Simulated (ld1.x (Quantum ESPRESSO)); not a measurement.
**Mg TM: all-electron and pseudo phase curves**

Mg (Z = 12), norm-conserving Troullier–Martins (Kleinman–Bylander form), made with ld1.x (Quantum ESPRESSO) 7.5 (PBE, scalar-relativistic). Core [He] 2s2, reference 2p6 3s2 3p0. Waves: 3s (bound): rc 1.80 bohr; 2p (bound): rc 1.25 bohr; 3d channel at 0.2 Ry: rc 1.35 bohr. Local part: all-electron potential smoothed inside 1.75 bohr (lloc = -1). Core correction: none.

The phase is arctan(r·u′/u) with u = r·R(r), unwrapped; energies in Ry, scanned from -5 to 5 Ry. A pole is an energy at which the radial function vanishes at the test radius. The pseudo phase is shifted by a multiple of π to meet the all-electron one at the reference energy, and phase errors are pseudo minus all-electron; the curves can meet again beyond the range given. Levels narrower than the energy grid can be missing from the lists of poles.

Q: For each channel, where are the poles, and over which energies does the pseudopotential scatter like the atom?

A:

```json
{"channel": "s", "radius (bohr)": "1.96", "reference energy (Ry)": "-0.35", "poles, all-electron": "4.54", "poles, pseudo": "1.11", "unbroken range about the reference energy with phases within 0.05 rad": "below 0.2", "phase error 1 Ry above the reference energy (rad)": "-0.270"}
{"channel": "p", "radius (bohr)": "1.96", "reference energy (Ry)": "-3.43", "poles, all-electron": "-3.33", "poles, pseudo": "-3.33", "unbroken range about the reference energy with phases within 0.05 rad": "the whole range", "phase error 1 Ry above the reference energy (rad)": "-0.002"}
{"channel": "d", "radius (bohr)": "1.96", "reference energy (Ry)": "0.20", "poles, all-electron": "4.90", "poles, pseudo": "none", "unbroken range about the reference energy with phases within 0.05 rad": "the whole range", "phase error 1 Ry above the reference energy (rad)": "+0.003"}
```

Phases in the s channel:

```json
{"E (Ry)": "-5.00", "all-electron": "1.350", "pseudo": "1.317"}
{"E (Ry)": "-4.74", "all-electron": "1.336", "pseudo": "1.309"}
{"E (Ry)": "-4.48", "all-electron": "1.324", "pseudo": "1.300"}
{"E (Ry)": "-4.22", "all-electron": "1.312", "pseudo": "1.291"}
{"E (Ry)": "-3.96", "all-electron": "1.300", "pseudo": "1.280"}
{"E (Ry)": "-3.70", "all-electron": "1.287", "pseudo": "1.269"}
{"E (Ry)": "-3.44", "all-electron": "1.273", "pseudo": "1.256"}
{"E (Ry)": "-3.18", "all-electron": "1.258", "pseudo": "1.241"}
{"E (Ry)": "-2.92", "all-electron": "1.240", "pseudo": "1.224"}
{"E (Ry)": "-2.66", "all-electron": "1.221", "pseudo": "1.206"}
{"E (Ry)": "-2.40", "all-electron": "1.198", "pseudo": "1.183"}
{"E (Ry)": "-2.14", "all-electron": "1.171", "pseudo": "1.158"}
{"E (Ry)": "-1.88", "all-electron": "1.140", "pseudo": "1.127"}
{"E (Ry)": "-1.62", "all-electron": "1.102", "pseudo": "1.090"}
{"E (Ry)": "-1.36", "all-electron": "1.054", "pseudo": "1.044"}
{"E (Ry)": "-1.10", "all-electron": "0.994", "pseudo": "0.986"}
{"E (Ry)": "-0.84", "all-electron": "0.915", "pseudo": "0.910"}
{"E (Ry)": "-0.58", "all-electron": "0.810", "pseudo": "0.808"}
{"E (Ry)": "-0.32", "all-electron": "0.663", "pseudo": "0.663"}
{"E (Ry)": "-0.06", "all-electron": "0.458", "pseudo": "0.451"}
{"E (Ry)": "0.20", "all-electron": "0.179", "pseudo": "0.133"}
{"E (Ry)": "0.46", "all-electron": "-0.158", "pseudo": "-0.307"}
{"E (Ry)": "0.72", "all-electron": "-0.490", "pseudo": "-0.806"}
{"E (Ry)": "0.98", "all-electron": "-0.759", "pseudo": "-1.301"}
{"E (Ry)": "1.24", "all-electron": "-0.955", "pseudo": "-1.924"}
{"E (Ry)": "1.50", "all-electron": "-1.095", "pseudo": "-2.942"}
{"E (Ry)": "1.76", "all-electron": "-1.197", "pseudo": "-3.697"}
{"E (Ry)": "2.02", "all-electron": "-1.274", "pseudo": "-4.031"}
{"E (Ry)": "2.28", "all-electron": "-1.333", "pseudo": "-4.207"}
{"E (Ry)": "2.54", "all-electron": "-1.380", "pseudo": "-4.318"}
{"E (Ry)": "2.80", "all-electron": "-1.418", "pseudo": "-4.396"}
{"E (Ry)": "3.06", "all-electron": "-1.451", "pseudo": "-4.454"}
{"E (Ry)": "3.32", "all-electron": "-1.478", "pseudo": "-4.500"}
{"E (Ry)": "3.58", "all-electron": "-1.502", "pseudo": "-4.537"}
{"E (Ry)": "3.84", "all-electron": "-1.523", "pseudo": "-4.567"}
{"E (Ry)": "4.10", "all-electron": "-1.542", "pseudo": "-4.594"}
{"E (Ry)": "4.36", "all-electron": "-1.560", "pseudo": "-4.617"}
{"E (Ry)": "4.62", "all-electron": "-1.576", "pseudo": "-4.637"}
{"E (Ry)": "4.88", "all-electron": "-1.591", "pseudo": "-4.655"}
```

The run behind this took 2.2 s of wall time on one thread (processor not recorded).
